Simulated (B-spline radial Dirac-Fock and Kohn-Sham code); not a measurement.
Model: Dirac-Fock energy differences between relaxed states, corrected for Breit and QED terms. Program: a radial B-spline solver. Free atoms and ions in their tabulated ground configurations, energies from the vacuum level.

Question: Order these levels by binding energy, lowest first.
A. Md⁷⁺ 4d5/2
B. Ag⁵⁺ 3p3/2
C. Pa⁶⁺ 4d5/2
D. Fm⁵⁺ 4p3/2
E. Pb⁵⁺ 4p3/2
F. Hs³⁺ 4f7/2

Answer: B (666.5 eV), E (719.9 eV), C (792.4 eV), F (876.4 eV), A (1166.0 eV), D (1462.9 eV).

Values without a named source are computed, but for edge energies of neutral atoms, which are taken from tables.
